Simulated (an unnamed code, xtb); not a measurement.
PBE-D3(BJ) against PBE0-D3(BJ) for [InFCl3]−, multiplicity 1. Each level is taken at its own relaxed geometries (xtb for GFN2-xTB; the unnamed code for the rest; where no basis is named, def2-TZVPD with def2 ECPs; DFT functionals carry a dispersion term only where D3 is named).

The structure compared is the lowest at PBE0-D3(BJ) among those that both levels reach and that pass the checks made (modes over 15 cm⁻¹, clear bonding, no singlet with degenerate open orbitals and, where defined, T1 under 0.022 for singlets or 0.03 for open shells and <S²> within 0.1 of the pure value). Its geometry at PBE0-D3(BJ):

```xyz
5

In     0.0000    -0.0410     0.0528
Cl     1.9512    -0.2745    -1.2805
Cl     0.0000     2.0585     1.1629
Cl    -1.9512    -0.2745    -1.2805
F      0.0000    -1.4683     1.4192
```
Charge -1, spin multiplicity 1.

```tsv
quantity	GFN2-xTB	PBE-D3(BJ)	PBE0-D3(BJ)	PBE-D3(BJ) − PBE0-D3(BJ)
C2v saddle (square planar, trans Cl/Cl, Cl/F; mode on F/Cl atoms) above the C3v minimum (kcal/mol)	16.5	23.3	26.1	-2.8
mean Cl–In bond (Å)	2.347	2.400	2.375	+0.025
mean F–In bond (Å)	2.038	2.004	1.976	+0.028
highest mode (cm⁻¹)	302	507	542	-35
harmonic zero-point energy (kcal/mol)	2.18	2.77	2.94	-0.17
```

Energy differences are electronic, without zero-point terms. The ab initio and DFT runs are restricted. Only some starts were tried; other isomers or loose complexes may lie lower. Modes are matched by rank, not by symmetry. 

PBE0-D3(BJ) is itself an approximate functional, so these are differences between two approximations. Differences are taken before rounding.
Bonds are judged by distance (1.2 times the sum of covalent radii, 1.32 for bridging hydrogen, 1.5 where pieces are held stiffly; atoms across a flat four-ring of two O, N, S or halogen bridges, and doubly bridged s-block atoms, are not joined).
